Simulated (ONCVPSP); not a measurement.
**Plane-wave convergence, ONCV potential for actinium**

* Element: Ac (Z = 89)
* Generator: ONCVPSP 4.0.1
* Type: optimised norm-conserving Vanderbilt (ONCV)
* Functional: LDA (Perdew-Zunger)
* Relativity: fully relativistic
* Frozen core: [Xe] 4f14 5d10
* Valence charge: 11
* Reference configuration: 6s2 6p6 6d1 7s1.5 7p0.5
* Partial waves: 6s+7s: rc 2.35 bohr, ncon 3, nbas 7, qcut 4.3 1/bohr, 2 projectors; 6p+7p: rc 2.70 bohr, ncon 4, nbas 7, qcut 4.6 1/bohr, 2 projectors; 6d: rc 2.85 bohr, ncon 5, nbas 9, qcut 3.1 1/bohr, 2 projectors, debl 1.8 Ha; f scattering state at 0.04 Ha: rc 2.85 bohr, ncon 3, nbas 8, qcut 4.2 1/bohr, 2 projectors, debl 1.9 Ha
* Local potential: polynomial inside 2.10 bohr (lpopt 5, dvloc0 0 Ha)
* Core correction: Teter function, fcfact 3, rcfact 1.3

Open shells are filled in proportion to 2j + 1.

In the f channel the program set the typed energies aside and used -0.016, 1.884 Ha (j = l + 1/2; the other j can differ).

Task: For each optimised wave give the share of its norm inside rc, the residual kinetic energy above qcut (Ha) and the cutoffs (Ha) for errors of 10, 1, 0.1 and 0.01 mHa per electron.

Result:

| wave | norm inside rc | residual KE | 10 mHa | 1 mHa | 0.1 mHa | 0.01 mHa |
| --- | --- | --- | --- | --- | --- | --- |
| 6s | 0.919 | 4.9e-05 | 5.2 | 7.2 | 9.1 | 26.5 |
| 7s | 0.063 | 4.3e-05 | 4.0 | 6.8 | 8.8 | 15.0 |
| 6p j=3/2 | 0.838 | 9.0e-06 | 2.9 | 7.1 | 8.9 | 11.3 |
| 7p j=3/2 | 0.036 | 3.4e-06 | 1.9 | 4.3 | 8.1 | 9.8 |
| 6p j=1/2 | 0.919 | 4.8e-06 | 3.5 | 4.8 | 8.1 | 9.9 |
| 7p j=1/2 | 0.043 | 5.5e-06 | 2.6 | 3.9 | 7.4 | 10.1 |
| 6d j=5/2 | 0.372 | 7.4e-05 | 2.5 | 3.5 | 4.8 | 28.2 |
| d projector 2 j=5/2 | 0.185 | 7.9e-04 | 4.0 | 5.2 | 13.5 | 29.9 |
| 6d j=3/2 | 0.422 | 1.1e-04 | 2.8 | 3.8 | 5.4 | 20.3 |
| d projector 2 j=3/2 | 0.192 | 1.2e-03 | 4.1 | 5.4 | 13.5 | 32.9 |
| f projector 1 j=7/2 | 0.780 | 3.7e-03 | 8.0 | 22.9 | 55.9 | not reached |
| f projector 2 j=7/2 | 0.212 | 7.9e-02 | 24.0 | 51.3 | 96.6 | not reached |
| f projector 1 j=5/2 | 0.817 | 4.2e-03 | 8.2 | 24.8 | 53.9 | not reached |
| f projector 2 j=5/2 | 0.213 | 8.3e-02 | 25.1 | 52.1 | 97.9 | not reached |

The occupied waves need 7.2 Ha and 9.1 Ha for 1 and 0.1 mHa. The cutoffs count occupied waves only; projector 2 of the f channel, the hardest unoccupied one, needs 52 Ha at the loose tolerance. Note: no bound ghost flagged; GHOST(+) flagged for s at 70.7 eV.

Run time: the ONCVPSP run behind this took 10 s on one thread (processor not recorded).
